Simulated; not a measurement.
Species: the titanium ion Ti4+. Configuration: [He] 2s2 2p5.75 3s2 3p6 3d0.25 (fractional occupations, a model configuration). Calculated with a radial shooting solver on a logarithmic mesh with Libxc functionals: Dirac Kohn-Sham, exchange-only B88, spin-unpolarised, spherical densities, finite nucleus; open shells are shared between the two j in proportion to 2j + 1; Fermi nuclear charge, rms radius 3.5921 fm.

Radial electron density D(r) = 4 pi r^2 rho(r):

r (bohr),D(r) (e/bohr)
0.00414,1.376
0.005263,2.103
0.00669,3.172
0.008437,4.644
0.01073,6.745
0.01363,9.533
0.0172,12.89
0.02186,16.89
0.02779,20.97
0.03505,24.26
0.04455,26.08
0.05664,25.62
0.07142,23.24
0.0908,20.37
0.1154,19.49
0.1456,21.81
0.1851,25.89
0.2352,27.38
0.2967,23.30
0.3771,15.13
0.4794,8.818
0.6095,7.963
0.7686,9.703
0.9771,9.265
1.242,5.843
1.567,2.429
1.991,0.5973
2.532,0.08302
3.193,0.006776
4.059,0.0002757

D(r) has 3 maxima, at r = 0.0479, 0.224, 0.846 bohr, and minima at 0.110, 0.558 bohr, inside which lie 2.16, 10.11 electrons.

Timing: the calculation behind this took 0.07 s (wall time) on one thread (processor not recorded).
